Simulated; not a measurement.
Reactions of CdCl2 (`[Cl][Cd][Cl]`).

Gas-phase electronic energies from the program, PBE0-D4/def2-TZVP geometries. CCSD(T)/CBS adds triple-zeta CCSD(T) − MP2 to the extrapolated MP2 energy (def2 sets, frozen cores). This one scheme is used for every species, atoms too. Functionals use def2-TZVPP. No spin–orbit coupling; open shells (•) take unrestricted orbitals. Spin–orbit coupling would lower the free atoms: a little for Cl. def2 core potentials past Kr. For Br, Cd outer-core shells are correlated without core-valence functions, so the limit isn't a true one: a few kJ/mol of doubt a bond, and 10 to 20 or more in all where bonds break to atoms. Scalar relativity is left out up to krypton. One conformer a species, not always the lowest.

```json
{"reaction": "`[Cl][Cd][Cl]` + CH₃SH → `C[S][Cd][Cl]` + HCl", "CCSD(T)/CBS(def2) (kcal/mol)": "8.8"}
{"reaction": "`[Cl][Cd][Cl]` → Cd (atom) + 2 Cl•", "CCSD(T)/CBS(def2) (kcal/mol)": "?"}
{"reaction": "`[Cl][Cd][Cl]` + `O[SiH3]` → `[SiH3][O][Cd][Cl]` + HCl", "CCSD(T)/CBS(def2) (kcal/mol)": "22.4"}
{"reaction": "`[Cl][Cd][Cl]` + H₂O → `[OH][Cd][Cl]` + HCl", "CCSD(T)/CBS(def2) (kcal/mol)": "?"}
{"reaction": "`[Cl][Cd][Cl]` + CH₄ → `[CH3][Cd][Cl]` + HCl", "CCSD(T)/CBS(def2) (kcal/mol)": "30.9"}
{"reaction": "`[Cl][Cd][Cl]` + H₂S → `[SH][Cd][Cl]` + HCl", "CCSD(T)/CBS(def2) (kcal/mol)": "6.0"}
{"reaction": "`[Cl][Cd][Cl]` + CH₃OH → `C[O][Cd][Cl]` + HCl", "CCSD(T)/CBS(def2) (kcal/mol)": "?"}
{"reaction": "`[Cl][Cd][Cl]` + H–F → `[F][Cd][Cl]` + HCl", "CCSD(T)/CBS(def2) (kcal/mol)": "21.5"}
{"reaction": "`[Cl][Cd][Cl]` + NH₃ → `[NH2][Cd][Cl]` + HCl", "CCSD(T)/CBS(def2) (kcal/mol)": "30.5"}
{"reaction": "`[Cl][Cd][Cl]` + HBr → `[Cl][Cd][Br]` + HCl", "CCSD(T)/CBS(def2) (kcal/mol)": "-6.1"}
```

Fill in the missing values. (Best estimate.)

The calculation gave: `[Cl][Cd][Cl]` → Cd (atom) + 2 Cl•: +135.6 kcal/mol; `[Cl][Cd][Cl]` + H₂O → `[OH][Cd][Cl]` + HCl: +28.0 kcal/mol; `[Cl][Cd][Cl]` + CH₃OH → `C[O][Cd][Cl]` + HCl: +29.7 kcal/mol.

Largest T1 diagnostic: 0.016, for `C[O][Cd][Cl]`.

Wall times of runs on species here (2 to 7 atoms): PBE0-D4/def2-TZVPP single point (20 runs), 0.15 to 6.5 s each on 2 to 4 threads; CCSD(T)/def2-TZVPP single point (20 runs), 0.25 s to 3.6 min each on 2 to 4 threads, plus one NVIDIA H100 GPU for 2 of the runs; PBE0-D4/def2-TZVP relaxation (20 runs), 0.6 to 82 s each on 2 to 4 threads; PBE0-D4/def2-TZVP vibrational analysis (20 runs), 0.8 s to 3.4 min each on 2 to 4 threads. They ran on various AMD EPYC, Arm Neoverse and Intel Xeon processors (where recorded). Some hosts and some GPUs were shared, so the times are rough. The program was a development build.
